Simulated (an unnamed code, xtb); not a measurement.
PBE-D3(BJ) against CCSD(T) for [AlHF]+, multiplicity 1. Each level is taken at its own relaxed geometries (xtb for GFN1-xTB, GFN2-xTB; the unnamed code for the rest; where no basis is named, def2-TZVP; correlated levels with the program's default frozen cores; DFT functionals carry a dispersion term only where D3 is named; B3LYP without a tag has the VWN-RPA local term).

The structure compared is the lowest at CCSD(T) among those that both levels reach and that pass the checks made (modes over 15 cm⁻¹, clear bonding, no singlet with degenerate open orbitals and, where defined, T1 under 0.022 for singlets or 0.03 for open shells and <S²> within 0.1 of the pure value). Its geometry at PBE-D3(BJ):

```xyz
3

Al     0.0179     0.0000    -0.0012
H      1.5743     0.0000    -0.0833
F     -1.5921     0.0000     0.0844
```
Charge +1, spin multiplicity 1.

| quantity | GFN1-xTB | GFN2-xTB | B3LYP/6-31G* | HF/STO-3G | LDA/6-31G* | PBE-D3(BJ) | MP2 | CCSD(T) |
|---|---|---|---|---|---|---|---|---|
| mean Al–H bond (Å) | 1.466 | 1.505 | 1.551 | 1.466 | 1.571 | 1.559 | 1.538 | (withheld) |
| mean F–Al bond (Å) | 1.578 | 1.611 | 1.607 | 1.574 | 1.606 | 1.612 | 1.601 | (withheld) |
| highest mode (cm⁻¹) | 1956 | 1959 | 2096 | 2731 | 2004 | 2013 | 2140 | (withheld) |
| harmonic zero-point energy (kcal/mol) | 4.82 | 5.41 | 5.47 | 6.80 | 5.25 | 5.25 | 5.56 | (withheld) |

Problem. Estimate the withheld CCSD(T) values from the levels shown.

Solution. 
- mean Al–H bond (Å), CCSD(T): 1.544
- mean F–Al bond (Å), CCSD(T): 1.597
- highest mode (cm⁻¹), CCSD(T): 2084
- harmonic zero-point energy (kcal/mol), CCSD(T): 5.46

PBE-D3(BJ) − CCSD(T): mean Al–H bond (Å) +0.014; mean F–Al bond (Å) +0.015; highest mode (cm⁻¹) -72; harmonic zero-point energy (kcal/mol) -0.21.

The ab initio and DFT runs are restricted. Only some starts were tried; other isomers or loose complexes may lie lower. Modes are matched by rank, not by symmetry. 

CCSD(T) is a level with limits of its own, so these are differences from it and not errors. Differences are taken before rounding.
Bonds are judged by distance (1.2 times the sum of covalent radii, 1.32 for bridging hydrogen, 1.5 where pieces are held stiffly; atoms across a flat four-ring of two O, N, S or halogen bridges, and doubly bridged s-block atoms, are not joined).
